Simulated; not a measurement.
Polarisabilities and homonuclear dispersion coefficients (atomic units). Method: scalar-relativistic Kohn-Sham, LDA (Slater exchange, Perdew-Wang correlation), spin-polarised, spherical densities, finite nucleus; open shells are filled with parallel spins first (spin-orbit coupling, left out, can overturn this in heavy ions); Fermi nuclear charge, rms radius of each element as measured or else 0.836 A^(1/3) + 0.57 fm; computed with a radial shooting solver on a logarithmic mesh with Libxc functionals. Response by self-consistent Sternheimer equations with the Hartree and adiabatic LDA kernel, the relativistic mass of each level held fixed and spin-orbit coupling left out. For heavy and open-shell atoms this level of theory can miss by tens of per cent. "Uncoupled" leaves out the induced potential. Quadrupole and octupole values are given only where no p, d or f shell is open.

[
 {"species": "Fr", "configuration": "[Rn] 7s1", "alpha1 (bohr^3)": "288.0", "alpha1, uncoupled": "346.6", "alpha2 (bohr^5)": "9538", "alpha3 (bohr^7)": "307000", "C6": "4611", "C8": "768500", "recommended alpha1": "317.8 +/- 2.4"},
 {"species": "Fr+", "configuration": "[Rn]", "alpha1 (bohr^3)": "20.50", "alpha1, uncoupled": "34.85", "alpha2 (bohr^5)": "126.1", "alpha3 (bohr^7)": "1599", "C6": "211.9", "C8": "6821", "recommended alpha1": "-"},
 {"species": "Fr2+", "configuration": "[Hg] 6p5", "alpha1 (bohr^3)": "14.64", "alpha1, uncoupled": "24.46", "alpha2 (bohr^5)": "-", "alpha3 (bohr^7)": "-", "C6": "129.0", "C8": "-", "recommended alpha1": "-"},
 {"species": "Fr3+", "configuration": "[Hg] 6p4", "alpha1 (bohr^3)": "10.85", "alpha1, uncoupled": "17.94", "alpha2 (bohr^5)": "-", "alpha3 (bohr^7)": "-", "C6": "82.03", "C8": "-", "recommended alpha1": "-"},
 {"species": "Fr4+", "configuration": "[Hg] 6p3", "alpha1 (bohr^3)": "8.196", "alpha1, uncoupled": "13.50", "alpha2 (bohr^5)": "-", "alpha3 (bohr^7)": "-", "C6": "53.43", "C8": "-", "recommended alpha1": "-"},
 {"species": "Fr5+", "configuration": "[Hg] 6p2", "alpha1 (bohr^3)": "6.313", "alpha1, uncoupled": "10.58", "alpha2 (bohr^5)": "-", "alpha3 (bohr^7)": "-", "C6": "35.61", "C8": "-", "recommended alpha1": "-"},
 {"species": "Fr6+", "configuration": "[Hg] 6p1", "alpha1 (bohr^3)": "4.871", "alpha1, uncoupled": "8.387", "alpha2 (bohr^5)": "-", "alpha3 (bohr^7)": "-", "C6": "23.76", "C8": "-", "recommended alpha1": "-"}
]

Recommended values: Schwerdtfeger and Nagle, table of static dipole polarisabilities (2023 update), measured or computed.

Run times: 7 timed runs behind this took 3.3 to 4.1 s of wall time each (median 3.5 s), on one thread (processor not recorded).
